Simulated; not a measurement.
Reactions of CH8AsBSi (`B[AsH]C[SiH3]`).

Computed with an electronic-structure code on PBE0-D4/def2-TZVP structures; ΔE is electronic, products minus reactants. CBS: MP2 limit from def2 TZ/QZ plus the TZ coupled-cluster correction, frozen cores. This one scheme is used for every species. DFT in def2-TZVPP. B3LYP here is the variant with VWN-RPA as its local correlation; programs differ in this. For As, Ge outer-core shells are correlated without core-valence functions, which leaves a few kJ/mol of doubt a bond. Scalar relativity is left out up to krypton. Each species was taken in one conformer, which may not be the lowest.

```
                                                             reaction  CCSD/CBS(def2) (kJ/mol)  B3LYP-D4 (kJ/mol)
`B[AsH]C[SiH3]` + `[OH][AlH][OH]` → `B[O][AlH][OH]` + `[SiH3]C[AsH2]`                     -119               -127
            `B[AsH]C[SiH3]` + `CCC(C)N` → `BCC(C)N` + `C[AsH]C[SiH3]`                       10                  7
                   `B[AsH]C[SiH3]` + `OCO` → `BOCO` + `[SiH3]C[AsH2]`                     -114               -122
          `B[AsH]C[SiH3]` + `NC[SiH3]` → `B[AsH]N` + `[SiH3]CC[SiH3]`                      -16                -18
                `B[AsH]C[SiH3]` + `CSC=O` → `BSC=O` + `C[AsH]C[SiH3]`                      -74                -74
`B[AsH]C[SiH3]` + `O[SiH2][GeH3]` → `[SiH3][SiH2][GeH3]` + `B[AsH]CO`                      177                167
                   `B[AsH]C[SiH3]` + `SSS` → `[SiH3]CSSS` + `B[AsH2]`                       16                 10
             `B[AsH]C[SiH3]` + `N=CCF` → `[SiH3]C[AsH2]` + `BC(=N)CF`                       33                 28
             `B[AsH]C[SiH3]` + `CC(N)O` → `BNC(C)O` + `[SiH3]C[AsH2]`                     -128               -136
           `B[AsH]C[SiH3]` + `OB(S)Cl` → `BSB(O)Cl` + `[SiH3]C[AsH2]`                      -48                -53
```

(1) Give the CCSD(T)/CBS values in the same order. (An estimate is asked.)

Largest T1 diagnostic: 0.018, for `BSC=O`.

Results:

(1) The program gave: -115, 12, -112, -15, -74, 176, 15, 35, -127, -49 kJ/mol.

Wall times of runs on species here (5 to 16 atoms): PBE0-D4/def2-TZVPP single point (26 runs), 0.45 to 7 s each; B3LYP-D4/def2-TZVPP single point (26 runs), 0.6 to 11 s each; PBE0-D4/def2-TZVP relaxation (26 runs), 2.6 s to 2.7 min each; CCSD(T)/def2-TZVPP single point (26 runs), 2.7 s to 17 min each; PBE0-D4/def2-TZVP vibrational analysis (20 runs), 11 s to 4 min each. They ran on 2 to 4 threads of various AMD EPYC, Arm Neoverse and Intel Xeon processors (where recorded). Some hosts were shared, so the times are rough. The program was a development build.
